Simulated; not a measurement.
Valence configurations of neutral polonium. Calculated with a radial shooting solver on a logarithmic mesh with Libxc functionals: scalar-relativistic Kohn-Sham, PBE, spin-unpolarised, spherical densities, finite nucleus; Fermi nuclear charge, rms radius 5.5628 fm. Energies are relative to [Hg] 6p4; eigenvalues in eV.

valence	E (eV)	e(4f)	e(5d)	e(6p)	e(6s)
[Hg] 6p4	0.000	-173.15	-33.237	-5.624	-16.891
[Xe] 4f14 5d10 6s1.5 6p4.5	5.675	-174.03	-34.032	-5.950	-17.385
[Xe] 4f14 5d10 6s1 6p5	11.433	-174.88	-34.806	-6.265	-17.862
[Xe] 4f14 5d9.5 6s2 6p4.5	14.241	-176.32	-35.492	-6.121	-17.855
[Xe] 4f14 5d9 6s2 6p5	29.358	-179.51	-37.730	-6.610	-18.797
[Xe] 4f14 5d9 6s1.5 6p5.5	35.488	-180.35	-38.480	-6.916	-19.255
[Xe] 4f14 5d8 6s2 6p6	62.202	-185.92	-42.161	-7.567	-20.628
[Xe] 4f13.5 5d10 6s2 6p4.5	86.209	-183.47	-36.442	-6.139	-17.955
[Xe] 4f13.5 5d9 6s1.5 6p6	124.67	-190.74	-41.703	-7.415	-20.280
[Xe] 4f13 5d9 6s2 6p6	212.18	-200.47	-44.250	-7.619	-20.864

NIST lists [Hg] 6p4 as the ground configuration; this level of theory agrees among the configurations tried. The energies are those of spherical spin-averaged densities, not of single terms.

Run times: 10 timed runs behind this took 0.16 to 0.25 s of wall time each (median 0.17 s), on one thread of Intel Xeon Platinum 8375C. The hosts were shared with other jobs, which can slow a run.
